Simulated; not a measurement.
Values are calculated unless marked as measured or tabulated.
Es4+, configuration [Rn] 5f9.

Code: a radial shooting solver on a logarithmic mesh with Libxc functionals. Model: scalar-relativistic Kohn-Sham, PBE, spin-unpolarised, spherical densities, finite nucleus; Fermi nuclear charge, rms radius 5.85 fm (estimated from 0.836 A^(1/3) + 0.57 fm).

Energy parts (eV):
part                       energy
total                  -919508.30
kinetic                1117403.65
electron-nucleus      -2356451.76
Hartree                 334188.85
exchange-correlation    -14649.05

Orbitals (lengths in bohr, moments of r in powers of bohr; <r^-3> diverges for s and p1/2):
orbital  occ.  eigenvalue (eV)   <1/r>      <r^2>  <r^-3>
1s          2        -139035.3   140.8  0.0002114       -
2s          2        -26796.47   33.25   0.003125       -
2p          6        -21651.47   26.56   0.002917   65330
3s          2        -6957.361   12.16    0.02005       -
3p          6        -5552.776   10.31    0.02219   16310
3d         10        -4467.689   9.474    0.01861    1685
4s          2        -1881.099   5.332    0.09106       -
4p          6        -1423.568   4.593     0.1085    4460
4d         10        -1010.251   4.144     0.1174   426.1
4f         14        -589.6504   3.806     0.1116   98.02
5s          2        -467.0294   2.463     0.3728       -
5p          6        -320.6047   2.098     0.4796    1145
5d         10        -179.4796   1.766     0.6451   92.12
5f          9         -50.2758   1.250      1.314   11.83
6s          2        -102.5172   1.067      1.730       -
6p          6         -66.5443  0.8465      2.608   195.1

The highest occupied level is 5f at -50.276 eV. Summed over all electrons, <r^2> = 44.96 bohr^2, which gives a Langevin (diamagnetic) susceptibility term of -35.6 x 10^-6 cm^3/mol.

The run behind this needed 0.37 s (wall time) on one thread (processor not recorded).
